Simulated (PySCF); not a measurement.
## Dipole moment and polarisability across levels of theory

Tetrahydrofurfuryl alcohol, C5H10O2.
SMILES: `C([C@@H]1CCCO1)O`

PySCF, dipoles from the SCF density, polarisabilities from static response with core orbitals frozen. Geometry: PBE0-D3(BJ)/def2-SVP, one conformer, isolated molecule.

The anisotropy is √(½[(α1 − α2)² + (α2 − α3)² + (α3 − α1)²]).

```csv
level,μ (D),α (Å³),anisotropy (Å³)
LDA/def2-SVPD,3.187,10.58,2.19
PBE/def2-SVPD,3.068,10.46,2.17
B3LYP/def2-SVPD,3.205,10.07,1.97
PBE0/def2-SVPD,3.175,9.96,1.96
BHandHLYP/def2-SVPD,3.316,9.63,1.80
CAM-B3LYP/def2-SVPD,3.304,9.89,1.86
wB97X-D/def2-SVPD,3.240,9.87,1.87
LC-wPBE/def2-SVPD,3.315,9.64,1.80
HF/def2-SVPD,3.400,9.22,1.60
PBE0/6-31G*,3.015,8.45,1.67
PBE0/6-31+G*,3.346,9.47,1.76
PBE0/def2-SVP,2.977,8.65,1.62
PBE0/aug-cc-pVDZ,3.067,10.20,2.05
PBE0/def2-TZVP,2.988,9.72,1.94
```

The dipole runs from 2.98 D (PBE0/def2-SVP) to 3.40 D (HF/def2-SVPD). No reference polarisability is at hand; against PBE0 in the largest diffuse basis at hand (aug-cc-pVDZ) the other PBE0 rows deviate by 6-31G* -17%, 6-31+G* -7%, def2-SVP -15%, def2-SVPD -2%, def2-TZVP -5%. In one basis (def2-SVPD) the functionals order the polarisability from HF (lowest) to LDA (highest), a spread of 15%. With PBE0 the polarisability is 8.94 Å³ without diffuse functions (mean of 6-31G*, def2-SVP and def2-TZVP) and 9.88 Å³ with them (mean of 6-31+G*, def2-SVPD and aug-cc-pVDZ).

Run times: 14 timed runs behind this (inputs of 17 atoms) took 18 s to 3.3 min of wall time each (median 1.8 min), on one thread of Intel Xeon Platinum 8488C (where recorded). Of these: TDDFT PBE0/6-31G*, 18 s; TDDFT HF/def2-SVPD, 34 s; TDDFT PBE0/def2-TZVP, 63 s; TDDFT BHandHLYP/def2-SVPD, 2.2 min; TDDFT PBE0/def2-SVPD, 2.5 min; TDDFT LC-wPBE/def2-SVPD, 3.3 min. This isn't a like-for-like benchmark. Some hosts were shared, so the times are rough.
